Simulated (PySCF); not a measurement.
Planning a geometry optimisation on `C=Cc1ncccc1` (2-vinylpyridine).

Method: PBE0-D3(BJ)/def2-SVP geometry optimisation, gas phase (PySCF 2.14.0). Work: geometry optimisation from a GFN2-xTB start, density fitting. A driver script takes a list of jobs; this job's settings line and coordinates (Å) are shown.

Input:
```
{"job": {"xc": "PBE0", "basis": "def2-SVP", "d3": "d3bj", "grid": 2, "kind": "geom"}, "charge": 0, "multiplicity": 1}
C      2.785322     0.107045     0.399738
C      1.772463    -0.680489     0.060943
C      0.388270    -0.224560    -0.007194
C     -0.632866    -1.108317    -0.368964
C     -1.934586    -0.644986    -0.424946
C     -2.184774     0.683762    -0.118719
C     -1.105027     1.484184     0.228773
N      0.137458     1.052340     0.283778
H      2.610585     1.140671     0.642884
H      3.799520    -0.250713     0.443056
H      1.932287    -1.722237    -0.185789
H     -0.401825    -2.137616    -0.600715
H     -2.742169    -1.308114    -0.702361
H     -3.184928     1.087405    -0.148099
H     -1.244142     2.529613     0.475702
```

Hardware: one thread of an Arm Neoverse V1, no GPU, shared host. PySCF's memory limit was set to 1600 MB.

Q: How large is the basis?

A: 147 functions.

Q: How long does the run take?

A: About 33 s. The run took 3 energy-and-gradient evaluations and 25 SCF cycles, 11 s an evaluation on average.

Q: Estimate the peak memory.

A: About 0.72 GiB. Peak memory is the resident size of the whole Python process, interpreter and libraries included.

Q: At this speed, how long would 1000 such jobs take on 64 cores, one job a core?

A: 1000/64 gives 16 rounds of 33 s, about 8.8 min of wall time and 9.2 core-hours, if the jobs don't slow each other.

The output:
```
step   0  E = -325.07616815  max force = 0.011735
step   1  E = -325.07771735  max force = 0.001380
step   2  E = -325.07772496  max force = 0.000314
optimisation converged
```

Energies in Eh; «max force» is the largest Cartesian gradient component in Eh/bohr.

Other jobs ran on the host; a repeat could differ by tens of per cent or more.

The run converged: final energy -325.07772 Eh after 2 steps; dipole 1.79 D.
